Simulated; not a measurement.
**One elementary step**

Start structure (Si$_{4}$H$_{10}$Cl$_{2}$, singlet), relaxed at PBE0-D4/def2-TZVP:

Si1  (0.185, 0.801, 0.333)
Si2  (2.173, -0.356, -0.108)
Si3  (-0.996, 1.235, -1.654)
Si4  (-1.061, -0.274, 2.013)
Cl5  (0.792, 2.645, 1.103)
H6  (0.014, -2.390, -0.984)
Cl7  (-1.268, -2.316, -0.975)
H8  (2.955, -0.553, 1.140)
H9  (1.873, -1.708, -0.672)
H10  (2.998, 0.374, -1.105)
H11  (-2.448, 0.975, -1.477)
H12  (-0.478, 0.388, -2.761)
H13  (-0.788, 2.665, -2.004)
H14  (-0.881, 0.492, 3.274)
H15  (-2.504, -0.316, 1.661)
H16  (-0.567, -1.662, 2.217)
(Å)

The step: Si₄H₉Cl ([SiH3][Si]([SiH3])([SiH3])[Cl]) + HCl → Si₃H₆Cl₂ ([SiH3][Si]([SiH3])([Cl])[Cl]) + SiH₄; bonds formed: Si1–Cl7, Si2–H6; bonds broken: Si1–Si2, H6–Cl7. Basis: def2-TZVPP and def2-QZVPP; cores frozen in the correlated methods. Extrapolation: Hartree–Fock as exp(−7.88 √X), correlation as X^−2.97. Energies below are by CCSD(T) at an estimated basis limit (MP2 extrapolated from triple and quadruple zeta, plus CCSD(T) − MP2 in triple zeta).

Question: What are the electronic barrier and the energy of the step, from the start structure to the end structure? (An estimate is asked for; the value comes from the calculation.)

Answer: The calculation gives: Barrier 30.21 kcal/mol; step energy -20.45 kcal/mol (downhill); reverse barrier, their difference, 50.65 kcal/mol. Barrier and step energy count from the start structure, the reverse barrier from the end structure.

The saddle point: One imaginary mode of 646i cm⁻¹.
```tsv
pair	start (Å)	saddle (Å)	end (Å)
Si1–Cl7	3.68	2.66	2.06
Si2–H6	3.09	1.72	1.48
Si1–Si2	2.34	2.62	5.00
H6–Cl7	1.28	1.78	3.32
```

Zero-point energy (harmonic, PBE0-D4): ZPE is 53.63 kcal/mol at the start and 53.33 kcal/mol at the saddle, so the barrier goes from 30.21 to 29.91 kcal/mol.

The T1 diagnostic stays at or below 0.014. The end structure is not quite a true minimum (one mode of 33i cm⁻¹).

Labels in which every atom is bracketed show which atoms are joined, not bond orders.

For scale, one of the runs: CCSD(T)/def2-TZVPP, 392 basis functions, launched by `dft run in.yaml --threads 4 --pin off --events-out ev --progress --plain --max-ram 41984MiB --backend cuda --devices 0, --max-vram 37GiB`. The run took 16 s on 4 CPU threads of an AMD EPYC 7R13 and a share of one NVIDIA H100 (shared host), with 0.9 GiB of host memory at its peak.
